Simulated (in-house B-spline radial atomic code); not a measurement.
Configurations of the polonium ion Po⁷⁺, with energies counted from [Xe] 4f14 (5d3/2)4 (5d5/2)5. Computed with an all-electron radial atomic-structure program (B-spline basis): Dirac-Hartree-Fock, average of each configuration as written, Fermi nucleus of rms radius 5.5628 fm. Energies include first-order Breit, QED and recoil terms.

Occupations are held fixed; configurations that lie above the ionisation limit could autoionise.

```json
{"configuration": "[Xe] 4f14 (5d3/2)3 (5d5/2)6", "E - E(ref) (eV)": "3.6061", "highest orbital": "5d5/2", "its <r> (bohr)": "1.119"}
{"configuration": "[Kr] 4d10 4f14 5s2 (5p1/2)2 (5p3/2)3 (5d3/2)3 (5d5/2)6 6s1", "E - E(ref) (eV)": "110.61", "highest orbital": "6s1/2", "its <r> (bohr)": "1.729"}
{"configuration": "[Xe] (4f5/2)6 (4f7/2)7 (5d3/2)3 (5d5/2)6 6s1", "E - E(ref) (eV)": "184.71", "highest orbital": "6s1/2", "its <r> (bohr)": "1.718"}
{"configuration": "[Kr] 4d10 4f14 5s2 (5p1/2)2 (5p3/2)3 (5d3/2)3 (5d5/2)6 (9g7/2)1", "E - E(ref) (eV)": "198.22", "highest orbital": "9g7/2", "its <r> (bohr)": "13.57"}
{"configuration": "[Xe] (4f5/2)5 (4f7/2)8 (5d3/2)4 (5d5/2)5 (6p1/2)1", "E - E(ref) (eV)": "200.6", "highest orbital": "6p1/2", "its <r> (bohr)": "1.887"}
{"configuration": "[Kr] (4d3/2)3 (4d5/2)6 4f14 5s2 5p6 (5d3/2)4 (5d5/2)5 (6g9/2)1", "E - E(ref) (eV)": "577.34", "highest orbital": "6g9/2", "its <r> (bohr)": "5.293"}
```

Problem. Order these further configurations by energy, lowest first.
A. [Xe] 4f14 (5d3/2)4 (5d5/2)4 (8d3/2)1
B. [Kr] 4d10 4f14 5s2 (5p1/2)2 (5p3/2)3 (5d3/2)4 (5d5/2)5 (5f7/2)1
C. [Kr] 4d10 4f14 5s2 (5p1/2)1 (5p3/2)4 (5d3/2)4 (5d5/2)5 (7g7/2)1
D. [Kr] (4d3/2)3 (4d5/2)6 4f14 5s2 5p6 (5d3/2)4 (5d5/2)5 (8f5/2)1
E. [Xe] (4f5/2)5 (4f7/2)8 (5d3/2)4 (5d5/2)5 (6d3/2)1

Solution. A (101.47 eV), B (140.83 eV), C (215.12 eV), E (225.51 eV), D (582.77 eV).

Problem. How far above the reference does [Kr] (4d3/2)4 (4d5/2)5 4f14 5s2 5p6 (5d3/2)3 (5d5/2)6 (6f5/2)1 lie?

Solution. 541.13 eV; its least bound orbital is 6f5/2 with <r> = 3.432 bohr.

Problem. How far above the reference does [Kr] (4d3/2)3 (4d5/2)6 4f14 5s2 5p6 (5d3/2)4 (5d5/2)5 (5g7/2)1 lie?

Solution. 566.66 eV; its least bound orbital is 5g7/2 with <r> = 3.308 bohr.

Time and hardware: 14 timed runs behind this needed 1.4 to 1.9 s of wall time each (median 1.5 s), on one thread (processor not recorded).
